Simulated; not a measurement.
Reactions of C2H8BFSi, SMILES `B[Si](C)(C)F`.

Gas-phase electronic energies from the program, PBE0-D4/def2-TZVP geometries. CBS: MP2 limit from def2 TZ/QZ plus the TZ coupled-cluster correction, frozen cores. This one scheme is used for every species. Elements past krypton have def2 core potentials. For I outer-core shells are correlated without core-valence functions, which leaves a few kJ/mol of doubt a bond. Each species was taken in one conformer, which may not be the lowest. Close contacts that the SMILES don't draw, and that count in the energies: S···B 2.10 Å in `B[Si](C)(F)S`.

Q: Order these by ΔE at CCSD(T)/CBS, lowest first. (An estimate is asked.)
A. `B[Si](C)(C)F` → `BC` + `C[Si]F`
B. `B[Si](C)(C)F` + HI → `C[Si](C)(F)I` + BH₃
C. `B[Si](C)(C)F` + H–F → `C[Si](C)(F)F` + BH₃
D. `B[Si](C)(C)F` + NH₃ → `C[Si](C)(N)F` + BH₃
E. `B[Si](C)(C)F` + SiH₄ → `B[Si](C)(F)[SiH3]` + CH₄
F. `B[Si](C)(C)F` + H₂ → `B[SiH](C)C` + H–F
G. `B[Si](C)(C)F` + NH₃ → `B[Si](C)(N)F` + CH₄
H. `B[Si](C)(C)F` + H₂S → `B[Si](C)(F)S` + CH₄

A: C (-186.8 kJ/mol), B (-126.2 kJ/mol), D (-96.7 kJ/mol), H (-79.9 kJ/mol), G (-70.4 kJ/mol), E (+2.7 kJ/mol), F (+122.5 kJ/mol), A (+169.1 kJ/mol).

Largest T1 diagnostic: 0.014, for `C[Si]F`.

Wall-clock times of runs on species here: PBE0-D4/def2-TZVP relaxation (18 runs), 0.15 to 47 s each. They ran on 2 to 4 threads of various AMD EPYC, Arm Neoverse and Intel Xeon processors (where recorded), plus one NVIDIA H100 GPU for one of the runs. Some shared hosts and GPUs; development build.
